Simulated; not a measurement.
H$_{3}$Al, singlet, geometry from GFN2-xTB (such geometries of metal compounds can be far from the true shape); HF/aug-cc-pVDZ run with an electronic-structure code.

Starting point, a job that works:

Here is a job for the program.
Input:
```yaml
crystal:
  periodic: [false, false, false]
  atoms:
    - {symbol: Al, position_ang: [-0.00000000, -0.00000000, -0.00000000]}
    - {symbol: H, position_ang: [0.64279377, -0.45514932, 1.33855567]}
    - {symbol: H, position_ang: [-0.27575805, 1.50677855, -0.25622634]}
    - {symbol: H, position_ang: [-0.36703572, -1.05162922, -1.08232933]}
basis:
  gaussian:
    orbitals: aug-cc-pVDZ
hamiltonian:
  xc: hf
```

It converges to -243.63168 Eh.

Edit:
Input:
```diff
   gaussian:
-    orbitals: aug-cc-pVDZ
+  orbitals: aug-cc-pVDZ
 hamiltonian:
```

Question: What happens when this is run?

Answer: The block under gaussian lost its indent. The program stops before any SCF cycle: `Error: YAML parse error: error: line 9 column 11: 'gaussian:' is empty; name the basis at 'orbitals', or remove the key`.

Edit:
Input:
```diff
   gaussian:
-    orbitals: aug-cc-pVDZ
+    orbital: aug-cc-pVDZ
 hamiltonian:
```

Question: What does the program do after this edit?

Answer: A key is misspelt. The program stops before any SCF cycle: `Error: YAML parse error: error: line 10 column 5: unknown field 'orbital', expected one of orbitals, fitting, final_grid, nuclear_model, ghost_atoms, point_charges, symmetry_tolerance_ang, pivot_positions_ang, initial_orbitals, maximum_overlap, occupation`.

Edit:
Input:
```diff
-    - {symbol: H, position_ang: [0.64279377, -0.45514932, 1.33855567]}
-    - {symbol: H, position_ang: [-0.27575805, 1.50677855, -0.25622634]}
-    - {symbol: H, position_ang: [-0.36703572, -1.05162922, -1.08232933]}
+    - {symbol: H, position_ang: [1.21470418, -0.86010756, 2.52950362]}
+    - {symbol: H, position_ang: [-0.52110719, 2.84739879, -0.48419761]}
+    - {symbol: H, position_ang: [-0.69359699, -1.98729121, -2.04530601]}
 basis:
```

Question: Predict the outcome of the edited job.

Answer: Coordinates in bohr were typed under position_ang. The run ends without an error, but with the wrong result: -243.25424 Eh against -243.63168 Eh for the correct input (236.8 kcal/mol).

Edit:
```diff
   xc: hf
+total_charge: 0.5
```

Question: Predict the outcome of the edited job.

Answer: The charge isn't a whole number. The program stops before any SCF cycle: `Error: invalid value for 'total_charge': a molecule in open space takes a whole number`.
